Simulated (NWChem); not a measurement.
System: GaNH$_{4}$F$_{2}$; SMILES of its parts N.[F][GaH][F]

The following NWChem deck was run.

```
start job
memory heap 200 mb stack 900 mb global 1100 mb
geometry units angstroms noautosym nocenter noautoz
  Ga    -0.291010    -0.028028     0.290629
  H     -0.572993    -0.329261     1.799488
  F     -0.643962     1.581209    -0.380852
  F     -0.512428    -1.301460    -0.931677
  N      1.796892     0.138830    -0.081811
  H      2.435079     0.017532     0.702886
  H      1.928398     1.067278    -0.484447
  H      2.002741    -0.559961    -0.796487
end
basis spherical
  * library sto-3g
end
dft
  xc hfexch
  iterations 150
end
property
  shielding 6 1 2 3 5 6 7
end
task dft property
```

Excerpt of the output:

```
             Northwest Computational Chemistry Package (NWChem) 7.3.0
             --------------------------------------------------------

                             Geometry "geometry" -> ""
                             -------------------------

 Output coordinates in angstroms (scale by  1.889725989 to convert to a.u.)

  No.       Tag          Charge          X              Y              Z
 ---- ---------------- ---------- -------------- -------------- --------------
    1 Ga                  31.0000    -0.29101000    -0.02802800     0.29062900
    2 H                    1.0000    -0.57299300    -0.32926100     1.79948800
    3 F                    9.0000    -0.64396200     1.58120900    -0.38085200
    4 F                    9.0000    -0.51242800    -1.30146000    -0.93167700
    5 N                    7.0000     1.79689200     0.13883000    -0.08181100
    6 H                    1.0000     2.43507900     0.01753200     0.70288600
    7 H                    1.0000     1.92839800     1.06727800    -0.48444700
    8 H                    1.0000     2.00274100    -0.55996100    -0.79648700

 Effective nuclear repulsion energy (a.u.)     312.8560504044

  xc_inp: hfexch multiplicative factor not found.
                              NWChem Property Module
                              ----------------------

  itol2e modified to match energy
  convergence criterion.

                                 NWChem DFT Module
                                 -----------------

 Summary of "ao basis" -> "ao basis" (spherical)
 ------------------------------------------------------------------------------
       Tag                 Description            Shells   Functions and Types
 ---------------- ------------------------------  ------  ---------------------
 Ga                          sto-3g                  8       18   4s3p1d
 H                           sto-3g                  1        1   1s
 F                           sto-3g                  3        5   2s1p
 N                           sto-3g                  3        5   2s1p

  itol2e modified to match energy
  convergence criterion.

[...]

          -----------------------------------------
          Chemical Shielding Tensors (GIAO, in ppm)
          -----------------------------------------

                                NWChem CPHF Module
                                ------------------

  scftype          =     RHF
  nclosed          =       30
  nopen            =        0
  variables        =      210
  # of vectors     =        3
  tolerance        = 0.10D-03
  level shift      = 0.00D+00
  max iterations   =       50
  max subspace     =       30

 SCF residual:    8.3525549283968581E-006

Iterative solution of linear equations
  No. of variables      210
  No. of equations        3
  Maximum subspace       30
        Iterations       50
       Convergence  1.0D-04

   iter   nsub   residual    time
   ----  ------  --------  ---------
     1      3    1.64D+00       3.8
     2      6    3.38D-01       4.1
     3      9    7.58D-02       4.5
     4     12    2.39D-02       4.8
     5     15    1.35D-02       5.1
     6     18    2.01D-03       5.5
     7     21    6.22D-04       5.8
     8     24    1.87D-04       6.1
     9     27    4.59D-05       6.5

      Atom:    1  Ga
        Diamagnetic
   2617.4829      0.2768     -0.7395
      0.2768   2614.5488      0.0019
     -0.7395      0.0019   2614.3533

        Paramagnetic
   -857.8932      0.4956     36.5511
      0.4956  -1022.0987     -3.3916
     36.5511     -3.3916   -995.6743

        Total Shielding Tensor
   1759.5896      0.7724     35.8115
      0.7724   1592.4501     -3.3897
     35.8115     -3.3897   1618.6790

           isotropic =    1656.9063
          anisotropy =     166.8935

          Principal Components and Axis System
                 1           2           3
             1768.1686   1610.7601   1591.7901

      1         0.9725     -0.2289     -0.0432
      2        -0.0002     -0.1865      0.9824
      3         0.2330      0.9554      0.1814

      Atom:    2  H
        Diamagnetic
     26.3635      0.8697     -4.0865
      0.8697     25.1746     -3.7138
     -4.0865     -3.7138     42.8812

        Paramagnetic
      3.0194     -0.7164      3.4903
     -0.7164      3.6945      1.9320
      3.4903      1.9320     -5.1726

        Total Shielding Tensor
     29.3829      0.1533     -0.5962
      0.1533     28.8690     -1.7818
     -0.5962     -1.7818     37.7086

           isotropic =      31.9869
          anisotropy =       9.1661

          Principal Components and Axis System
                 1           2           3
               38.0976     29.3413     28.5217

      1        -0.0703      0.9965     -0.0449
      2        -0.1902      0.0308      0.9813
      3         0.9792      0.0776      0.1874

      Atom:    3  F
        Diamagnetic
    439.9412    -10.1982      4.0574
    -10.1982    479.0880    -17.6101
      4.0574    -17.6101    442.7389

        Paramagnetic
    353.1257     98.1937    -20.7314
     98.1937    -27.6528     76.4513
    -20.7314     76.4513    175.3620

        Total Shielding Tensor
    793.0670     87.9955    -16.6741
     87.9955    451.4352     58.8411
    -16.6741     58.8411    618.1009

           isotropic =     620.8677
          anisotropy =     290.3428

          Principal Components and Axis System
                 1           2           3
              814.4296    636.1924    411.9811

      1         0.9722     -0.0547     -0.2275
      2         0.2337      0.2792      0.9314
      3        -0.0125      0.9587     -0.2843

[...]
```

Level: Hartree-Fock/STO-3G, GIAO. STO-3G and 3-21G are far too small for this property and stand as cheap habits. Coordinates come from a B3LYP/6-31G* (spherical d) optimisation. The output numbers the shielded atoms by their place in the input's list. The printed shielding anisotropy is the first printed principal value minus the mean of the other two.
